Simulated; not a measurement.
Species: Am. Configuration: [Rn] 5f7 7s2 (the NIST ground configuration). All-electron calculation, Dirac Kohn-Sham, PBE, spin-unpolarised, spherical densities, finite nucleus; open shells fill j = l - 1/2 first; Fermi nuclear charge, rms radius 5.9048 fm. Program: a radial shooting solver on a logarithmic mesh with Libxc functionals.

Unscreened Slater integrals over Kohn-Sham orbitals (cm^-1). Large and small components are both included.

| integral | value |
|---|---|
| F0(5f7/2,5f7/2) | 144180 |
| F2(5f7/2,5f7/2) | 68837 |
| F4(5f7/2,5f7/2) | 44151 |
| F6(5f7/2,5f7/2) | 32147 |
| F0(5f7/2,5f5/2) | 147370 |
| F2(5f7/2,5f5/2) | 70629 |
| F4(5f7/2,5f5/2) | 45372 |
| G2(5f7/2,5f5/2) | 70534 |
| G4(5f7/2,5f5/2) | 45325 |
| G6(5f7/2,5f5/2) | 33028 |
| F0(5f7/2,7s1/2) | 61237 |
| G3(5f7/2,7s1/2) | 4301.6 |
| F0(5f7/2,6p3/2) | 119260 |
| F2(5f7/2,6p3/2) | 52722 |
| G2(5f7/2,6p3/2) | 36882 |
| G4(5f7/2,6p3/2) | 26570 |
| F0(5f5/2,5f5/2) | 150720 |
| F2(5f5/2,5f5/2) | 72586 |
| F4(5f5/2,5f5/2) | 46719 |
| F0(5f5/2,7s1/2) | 61531 |
| G3(5f5/2,7s1/2) | 3827.7 |
| F0(5f5/2,6p3/2) | 121050 |
| F2(5f5/2,6p3/2) | 52754 |
| G2(5f5/2,6p3/2) | 35772 |
| G4(5f5/2,6p3/2) | 25963 |
| F0(7s1/2,7s1/2) | 48420 |
| F0(7s1/2,6p3/2) | 59966 |
| G1(7s1/2,6p3/2) | 6680.1 |
| F0(6p3/2,6p3/2) | 108190 |
| F2(6p3/2,6p3/2) | 58782 |

Time and hardware: the calculation behind this took 0.24 s (wall time) on one thread (processor not recorded).
